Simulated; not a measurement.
Values are calculated unless marked as measured or tabulated.
Lu27+, 44 electrons, occupied as [Kr] 4d7 5d1 (not the ground configuration). Level of theory: scalar-relativistic Kohn-Sham, exchange-only PBE, spin-polarised, spherical densities, point nucleus; open shells are filled with parallel spins first (spin-orbit coupling, left out, can overturn this in heavy ions) (a radial shooting solver on a logarithmic mesh with Libxc functionals).

Normalised radial functions P(r) = r R(r), r in bohr:

```
   r/bohr * 5d up (the largest magnitude, 1.27, reaches the edge; | marks zero)
 0.002624                             *
 0.003417                             *
 0.004449                             *
 0.005793                             *
 0.007483                             *
 0.009744                             *
  0.01269                             *
  0.01652                             *
  0.02151                             |*
  0.02801                             | *
  0.03618                             |  *
  0.04712                             |    *
  0.06135                             |      *
  0.07989                             |         *
    0.104                             |            *
   0.1355                             |           *
    0.175                             |      *
   0.2278                          *  |
   0.2967               *             |
   0.3863            *                |
    0.503                       *     |
   0.6498                             |             *
   0.8461                             |                          *
    1.102                             |                      *
    1.435                             |         *
    1.868                             | *
    2.432                             *
```

5d up: eigenvalue -572.98 eV, 2 radial nodes at r = 0.212, 0.545 bohr, <r> = 0.891 bohr, 90 % of the charge inside 1.26 bohr.

The calculation behind this needed 0.28 s of wall time on one thread (processor not recorded).
